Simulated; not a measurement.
Reaction (ligand exchange at a Ge–N bond): `CC(C)(C)[NH][Ge]([F])([F])[F]` + dimethylamine → `C[N](C)[Ge]([F])([F])[F]` + tert-butylamine

Computed with an electronic-structure code on PBE0-D4/def2-TZVP structures; ΔE is electronic, products minus reactants. CCSD(T)/CBS adds triple-zeta CCSD(T) − MP2 to the extrapolated MP2 energy (def2 sets, frozen cores). DFT in def2-TZVPP. B3LYP here is the variant with VWN-RPA as its local correlation; programs differ in this. HSE06 is defined as in plane-wave codes. For Ge outer-core shells are correlated without core-valence functions, which leaves a few kJ/mol of doubt a bond. Scalar relativity is left out up to krypton. One conformer a species, not always the lowest.

```json
{"level": "B3LYP-D4", "ΔE (kJ/mol)": "6.7"}
{"level": "HSE06-D4", "ΔE (kJ/mol)": "6.8"}
```

Task: What does CCSD(T)/CBS give? (Estimate.)

Result: The calculation gave: +5.6 kJ/mol. The listed levels differ from it by 1.1, 1.2 kJ/mol.

Largest T1 diagnostic among the species: 0.012.

Leaving LDA and LC-ωPBE aside and taking each functional with its dispersion term where it has one, the values, not all of them listed here, spread over 4.2 kJ/mol, from B2PLYP to B97M-V. LDA lies +3.2 kJ/mol from PBE without D4. The D4 term adds +4.0 kJ/mol with B3LYP and +2.6 kJ/mol with PBE0; it sums over pairs of atoms, weighted by their polarisabilities, and B3LYP, whose exchange is more repulsive, gets the larger term.

CCSD(T)/CBS has its own doubt, a few kJ/mol and more with outer-core shells, so smaller differences from it don't rank the levels.

Wall-clock times of runs on species here (10 to 19 atoms): PBE0-D4/def2-TZVPP single point (4 runs), 1.8 to 8.5 s each on 2 to 4 threads, plus one NVIDIA H100 GPU for 2 of the runs; PBE0-D4/def2-TZVP vibrational analysis (3 runs), 67 s to 5.1 min each on 2 to 4 threads, plus one NVIDIA H100 GPU for one of the runs. The processor was AMD EPYC 7R13 (where recorded). Some hosts and some GPUs were shared, and the program was a development build.
